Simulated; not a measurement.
Og, 118 electrons, occupied as [Rn] 5f14 6d10 7s2 7p6 (a chosen configuration; the ground configuration is not known).

Calculated with a radial shooting solver on a logarithmic mesh with Libxc functionals: Dirac Kohn-Sham, PBE, spin-unpolarised, spherical densities, finite nucleus; Fermi nuclear charge, rms radius 6.14 fm (estimated from 0.836 A^(1/3) + 0.57 fm).

Energy parts (eV):
| part | energy |
|---|---|
| total | -1492336.72 |
| kinetic | 2280796.73 |
| electron-nucleus | -4271390.12 |
| Hartree | 519632.33 |
| exchange-correlation | -21375.67 |

Orbitals (lengths in bohr, moments of r in powers of bohr; <r^-3> diverges for s and p1/2; r(90%) holds 90 % of the orbital's charge):
| orbital | occ. | eigenvalue (eV) | <r^-3> | r(90%) |
|---|---|---|---|---|
| 1s1/2 | 2 | -221553.1 | - | 0.0171 |
| 2s1/2 | 2 | -46272.02 | - | 0.0590 |
| 2p1/2 | 2 | -45389.36 | - | 0.0489 |
| 2p3/2 | 4 | -30614.74 | 91140 | 0.0685 |
| 3s1/2 | 2 | -12565.55 | - | 0.145 |
| 3p1/2 | 2 | -12072.57 | - | 0.137 |
| 3p3/2 | 4 | -8466.440 | 25450 | 0.172 |
| 3d3/2 | 4 | -7633.820 | 4629 | 0.152 |
| 3d5/2 | 6 | -7064.146 | 2923 | 0.161 |
| 4s1/2 | 2 | -3698.436 | - | 0.299 |
| 4p1/2 | 2 | -3442.598 | - | 0.295 |
| 4p3/2 | 4 | -2396.704 | 7658 | 0.359 |
| 4d3/2 | 4 | -1986.457 | 1377 | 0.354 |
| 4d5/2 | 6 | -1828.632 | 834.4 | 0.370 |
| 4f5/2 | 6 | -1292.782 | 230.9 | 0.350 |
| 4f7/2 | 8 | -1245.552 | 206.6 | 0.357 |
| 5s1/2 | 2 | -1021.462 | - | 0.574 |
| 5p1/2 | 2 | -901.5840 | - | 0.583 |
| 5p3/2 | 4 | -590.3730 | 2277 | 0.706 |
| 5d3/2 | 4 | -412.6060 | 377.0 | 0.750 |
| 5d5/2 | 6 | -370.4956 | 223.7 | 0.785 |
| 5f5/2 | 6 | -157.1090 | 49.34 | 0.901 |
| 5f7/2 | 8 | -147.3183 | 43.48 | 0.922 |
| 6s1/2 | 2 | -218.1422 | - | 1.13 |
| 6p1/2 | 2 | -170.9634 | - | 1.19 |
| 6p3/2 | 4 | -96.5754 | 515.0 | 1.49 |
| 6d3/2 | 4 | -39.1676 | 64.15 | 1.83 |
| 6d5/2 | 6 | -32.2196 | 36.23 | 1.96 |
| 7s1/2 | 2 | -26.9881 | - | 2.58 |
| 7p1/2 | 2 | -14.6305 | - | 3.04 |
| 7p3/2 | 4 | -5.4939 | 51.08 | 4.44 |

The highest occupied level is 7p3/2 at -5.494 eV. The electron density at the nucleus is 6.103e+07 e/bohr^3. Summed over all electrons, <r^2> = 98.82 bohr^2, which gives a Langevin (diamagnetic) susceptibility term of -78.3 x 10^-6 cm^3/mol. The density falls to 0.001 e/bohr^3 at r = 4.86 bohr.

The calculation behind this needed 0.23 s on one thread (processor not recorded).
